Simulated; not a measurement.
Reactions of C$_{2}$H$_{5}$ClFNSi, SMILES `C=N[SiH](F)CCl`.

Calculated with an electronic-structure code (gas phase, PBE0-D4/def2-TZVP geometries, no zero-point term in ΔE). CCSD(T)/CBS adds triple-zeta CCSD(T) − MP2 to the extrapolated MP2 energy (def2 sets, frozen cores). This one scheme is used for every species, atoms too. DFT in def2-TZVPP. B3LYP here is the variant with VWN-RPA as its local correlation; programs differ in this. Open shells (•) are unrestricted, without spin–orbit coupling. Spin–orbit coupling would lower the free atoms: a little for C, Cl, F, Si. def2 core potentials past Kr. Bonds to Te are less sure, by a few kJ/mol each and by 10 to 20 or more in all where they break to atoms, as the def2 sets lack core-valence functions. Each species was taken in one conformer, which may not be the lowest.

| reaction | PBE0-D4 (eV) | B3LYP-D4 (eV) | PBE-D4 (eV) | CCSD(T)/CBS(def2) (eV) |
| --- | --- | --- | --- | --- |
| `C=N[SiH](F)CCl` + H₂Te → `ClC[TeH]` + `C=N[SiH2]F` | 0.51 | 0.47 | 0.46 | 0.43 |
| `C=N[SiH](F)CCl` + H–F → `C=N[SiH](F)F` + `CCl` | -1.55 | -1.65 | -1.50 | -1.61 |
| `C=N[SiH](F)CCl` → 2 C• + Cl• + F• + 5 H• + N• + Si• | 43.40 | 43.34 | 44.36 | 43.39 |
| `C=N[SiH](F)CCl` + H₂ → `C=N[SiH2]F` + `CCl` | -0.23 | -0.24 | -0.19 | -0.22 |
| `C=N[SiH](F)CCl` + H₂O → `C=N[SiH](O)F` + `CCl` | -1.16 | -1.22 | -1.11 | -1.19 |
| `C=N[SiH](F)CCl` + `[SiH3][TeH]` → `[SiH3][Te]CCl` + `C=N[SiH2]F` | 0.50 | 0.46 | 0.45 | 0.44 |
| `C=N[SiH](F)CCl` + fluoromethane → `FC[SiH](F)CCl` + `C=N` | 0.68 | 0.73 | 0.63 | 0.71 |
| `C=N[SiH](F)CCl` + NH₃ → `N[SiH](F)CCl` + `C=N` | -0.17 | -0.16 | -0.15 | -0.18 |
| `C=N[SiH](F)CCl` + H₂O → `O[SiH](F)CCl` + `C=N` | -0.62 | -0.63 | -0.60 | -0.64 |
| `C=N[SiH](F)CCl` + CH₄ → `C[SiH](F)CCl` + `C=N` | 0.48 | 0.56 | 0.47 | 0.49 |

Largest T1 diagnostic: 0.013, for `C=N[SiH2]F`.

Wall-clock times of runs on species here (2 to 11 atoms): PBE-D4/def2-TZVPP single point (20 runs), 0.1 to 6 s each; PBE0-D4/def2-TZVPP single point (20 runs), 0.05 to 7 s each; B3LYP-D4/def2-TZVPP single point (20 runs), 0.1 to 11 s each; PBE0-D4/def2-TZVP relaxation (20 runs), 0.15 s to 6.6 min each; PBE0-D4/def2-TZVP vibrational analysis (17 runs), 0.15 s to 5.1 min each; CCSD(T)/def2-TZVPP single point (20 runs), 0.1 s to 4.7 min each. They ran on 2 to 4 threads of various AMD EPYC, Arm Neoverse and Intel Xeon processors (where recorded). Some hosts were shared, and the program was a development build.
